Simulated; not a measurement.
C₂H₆MgS₂ (`C[S][Mg][S]C`), 11 atoms. Total charge 0; spin multiplicity 1. Correlated methods include outer-core shells of Mg, which these sets cover unevenly. All runs use 4 threads of a server CPU on a shared host. Correlated methods freeze the cores.

Problem. How many basis functions does each run have, and how long does it take? RKS ωB97M-V/def2-SVP energy; RKS PBE0-D4/def2-TZVP frequencies; RKS PBE0-D4/def2-SVP energy; RKS ωB97M-V/def2-TZVPP energy and forces; RKS BLYP-D4/def2-TZVPP energy; RKS BHLYP-D4/def2-TZVPP energy; RKS PBE0-D4/def2-QZVPP energy; RKS SPW92/def2-TZVPP energy; RHF-MP2/def2-QZVPP energy; RHF-CCSD(T)/def2-TZVPP energy; direct RPA on PBE orbitals/def2-TZVPP energy; RKS PBE0-D4/def2-TZVP relaxation (37 steps). (An estimate is asked.)

Solution. The calculation gave: Other jobs shared the machine, so times are rough.

| level | job | functions | wall time | peak host memory (GiB) |
| --- | --- | --- | --- | --- |
| RKS SPW92/def2-TZVPP | energy | 262 | 0.7 s | 0.36 |
| RKS PBE0-D4/def2-SVP | energy | 112 | 0.75 s | 0.24 |
| RKS BLYP-D4/def2-TZVPP | energy | 262 | 1 s | 0.37 |
| RKS BHLYP-D4/def2-TZVPP | energy | 262 | 1.6 s | 0.78 |
| direct RPA on PBE orbitals/def2-TZVPP | energy | 262 | 2.6 s | 0.58 |
| RKS ωB97M-V/def2-SVP | energy | 112 | 2.6 s | 0.38 |
| RKS PBE0-D4/def2-QZVPP | energy | 497 | 4.5 s | 1.9 |
| RKS ωB97M-V/def2-TZVPP | energy and forces | 262 | 5.5 s | 1 |
| RHF-MP2/def2-QZVPP | energy | 497 | 24 s | 2.8 |
| RKS PBE0-D4/def2-TZVP | relaxation (37 steps) | 204 | 55 s | 0.62 |
| RKS PBE0-D4/def2-TZVP | frequencies | 204 | 93 s | 0.61 |
| RHF-CCSD(T)/def2-TZVPP | energy | 262 | 15 min | 6.4 |

Hardware for the timed runs behind this: 4 threads of Intel Xeon 6975P-C (where recorded). Some machines were shared, and the program was a development build.
